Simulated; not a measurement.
A set of 12 reactions (group exchange), with CCSD(T)/CBS values in kJ/mol:

```csv
reaction,ΔE
`[OH][AlH][SiH2]O` + `C=C(O)F` → `C=[C](F)[AlH][OH]` + `O[SiH2]O`,-179.7
`N=CCCl` + `N[SiH2]F` → `N[SiH](F)CCl` + `C=N`,-12.9
`N#C[Si](Cl)(Cl)C#N` + `C#CCCl` → `N#C[Si](Cl)(Cl)Cl` + `C#CCC#N`,-120.6
`CC(=O)OC1CCCCC1` + `CC` → `CCC1CCCCC1` + `CC(=O)O`,-48.5
`[OH][Ga]([SH])[SiH2]F` + `C1CO1` → `[OH][GaH][SiH2]F` + `SC1CO1`,141.0
`CC[N](CC)[Zr]([OH])([Cl])[O]C` + CH₄ → `C[O][Zr]([CH3])([OH])[Cl]` + `CCNCC`,123.7
`C#C[CH](F)[SnH3]` + `CCl` → `C#CC(F)CCl` + `[SnH4]`,1.6
`O=C([SiH3])S[SiH3]` + `CO[SiH2]Cl` → `[SiH3]CO[SiH2]Cl` + `O=CS[SiH3]`,7.8
`F[SiH](Cl)S[SiH2]Cl` + `CCI` → `F[SiH](Cl)I` + `CCS[SiH2]Cl`,-8.2
`C=C(F)[SiH2]Cl` + `CF` → `C=C(F)CF` + `[SiH3]Cl`,16.9
`C=[CH][GeH2][SiH3]` + `NCOCO` → `NCOC[SiH3]` + `C=[CH][GeH2][OH]`,-53.4
`NBCCN` + CH₄ → `CCCBN` + NH₃,-21.9
```

Isolated molecules relaxed with PBE0-D4/def2-TZVP; ΔE leaves out vibrations. CBS: MP2 limit from def2 TZ/QZ plus the TZ coupled-cluster correction, frozen cores. This one scheme is used for every species. DFT in def2-TZVPP. B3LYP here is the variant with VWN-RPA as its local correlation; programs differ in this. def2 core potentials past Kr. For Ga, Ge, I, Sn, Zr outer-core shells are correlated without core-valence functions, which leaves a few kJ/mol of doubt a bond. Scalar relativity is left out up to krypton. One conformer a species, not always the lowest. Close contacts that the SMILES don't draw, and that count in the energies: H···Zr 2.60 Å in `CC[N](CC)[Zr]([OH])([Cl])[O]C`.

Give the mean, mean absolute and largest difference (level minus CCSD(T)/CBS, kJ/mol) for: PBE-D4, B3LYP-D4, PBE, r2SCAN, B3LYP, HF/def2-TZVPP, SCS-MP2/def2-TZVPP, CCSD(T)/def2-TZVPP, HF/def2-QZVPP, MP2/def2-QZVPP, SCS-MP2/def2-QZVPP, HF/CBS(def2), MP2/CBS(def2), CCSD/CBS(def2). (An estimate is asked.)

The program gave:
```csv
level,mean,mean absolute,largest
PBE-D4,4.6,7.0,37.6
B3LYP-D4,2.5,2.9,10.6
PBE,3.6,9.0,38.4
r2SCAN,1.6,4.7,17.9
B3LYP,0.9,5.8,-20.1
HF/def2-TZVPP,-3.9,8.6,-29.4
SCS-MP2/def2-TZVPP,-0.4,3.6,-8.8
CCSD(T)/def2-TZVPP,0.9,2.7,-6.5
HF/def2-QZVPP,-4.3,8.7,-30.4
MP2/def2-QZVPP,-1.0,3.9,11.0
SCS-MP2/def2-QZVPP,-1.1,2.6,-10.1
HF/CBS(def2),-4.3,8.7,-30.5
MP2/CBS(def2),-1.2,4.4,-11.4
CCSD/CBS(def2),-1.5,1.8,-7.8
```

The largest T1 diagnostic in the set is 0.017, for `O=C([SiH3])S[SiH3]` (customary mark 0.02).

CCSD(T)/CBS is a level of theory with its own doubt, and the functionals carry their triple-zeta basis error, so these figures describe this set and don't rank the functionals.

Wall times of runs on species here (4 to 24 atoms): PBE-D4/def2-TZVPP single point (47 runs), 0.3 to 15 s each on 2 to 5 threads, plus one NVIDIA H100 GPU for 5 of the runs; B3LYP-D4/def2-TZVPP single point (47 runs), 0.4 to 16 s each on 2 to 5 threads, plus one NVIDIA H100 GPU for 5 of the runs; PBE0-D4/def2-TZVP relaxation (47 runs), 0.85 s to 6.3 min each on 2 to 5 threads, plus one NVIDIA H100 GPU for 5 of the runs; CCSD(T)/def2-TZVPP single point (47 runs), 0.55 s to 18 min each on 2 to 5 threads, plus one NVIDIA H100 GPU for 5 of the runs. They ran on various AMD EPYC, Arm Neoverse and Intel Xeon processors (where recorded). Some hosts and some GPUs were shared, so the times are rough. The program was a development build.
